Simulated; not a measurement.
Results of a calculation; reference values are marked as such.
Minus the highest occupied eigenvalue as an estimate of the ionisation energy, Md20+ to Md39+. The LB94 potential has the -1/r tail that LDA and GGA lack but no energy functional. Level of theory: Dirac Kohn-Sham, LB94 model potential, spin-unpolarised, spherical densities, finite nucleus; open shells fill j = l - 1/2 first; Fermi nuclear charge, rms radius 5.89 fm (estimated from 0.836 A^(1/3) + 0.57 fm) (a radial shooting solver on a logarithmic mesh with Libxc functionals).

| species | configuration | HOMO | -e(HOMO) (eV) | <r> (bohr) | IE, NIST (eV) | kind |
|---|---|---|---|---|---|---|
| Md20+ | [Hg] 5f1 | 5f5/2 | 427.54 | 0.769 | 438 | theory |
| Md21+ | [Hg] | 6s1/2 | 475.15 | 0.990 | 462 | theory |
| Md22+ | [Xe] 4f14 5d10 6s1 | 6s1/2 | 499.35 | 0.981 | 486 | theory |
| Md23+ | [Xe] 4f14 5d10 | 5d5/2 | 659.40 | 0.680 | 659 | theory |
| Md24+ | [Xe] 4f14 5d9 | 5d5/2 | 693.00 | 0.674 | 690 | theory |
| Md25+ | [Xe] 4f14 5d8 | 5d5/2 | 727.04 | 0.668 | 723 | theory |
| Md26+ | [Xe] 4f14 5d7 | 5d5/2 | 761.50 | 0.662 | 760 | theory |
| Md27+ | [Xe] 4f14 5d6 | 5d5/2 | 796.39 | 0.657 | 794 | theory |
| Md28+ | [Xe] 4f14 5d5 | 5d5/2 | 831.71 | 0.651 | 828 | theory |
| Md29+ | [Xe] 4f14 5d4 | 5d3/2 | 888.57 | 0.629 | 885 | theory |
| Md30+ | [Xe] 4f14 5d3 | 5d3/2 | 925.56 | 0.624 | 920 | theory |
| Md31+ | [Xe] 4f14 5d2 | 5d3/2 | 962.98 | 0.619 | 958 | theory |
| Md32+ | [Xe] 4f14 5d1 | 5d3/2 | 1000.8 | 0.614 | 994 | theory |
| Md33+ | [Xe] 4f14 | 5p3/2 | 1169.6 | 0.591 | 1160 | theory |
| Md34+ | [Kr] 4d10 4f14 5s2 5p5 | 5p3/2 | 1209.4 | 0.587 | 1210 | theory |
| Md35+ | [Kr] 4d10 4f14 5s2 5p4 | 5p3/2 | 1249.6 | 0.583 | 1250 | theory |
| Md36+ | [Kr] 4d10 4f14 5s2 5p3 | 5p3/2 | 1290.3 | 0.579 | 1290 | theory |
| Md37+ | [Kr] 4d10 4f14 5s2 5p2 | 5p1/2 | 1469.3 | 0.522 | 1430 | theory |
| Md38+ | [Kr] 4d10 4f14 5s2 5p1 | 5p1/2 | 1514.7 | 0.518 | 1480 | theory |
| Md39+ | [Kr] 4d10 4f14 5s2 | 5s1/2 | 1646.1 | 0.510 | 1620 | theory |

Reference values: NIST Atomic Spectra Database (exp. = measured, semi-emp. = semi-empirical, theory = theoretical value adopted there). Spin polarisation and multiplet splitting are left out.

Beside tabulated values, note that spin-unpolarised runs miss the spin-polarisation part of the exchange energy of open shells.

Time and hardware: 20 timed runs behind this needed 0.13 to 0.27 s of wall time each (median 0.18 s), on one thread (processor not recorded).
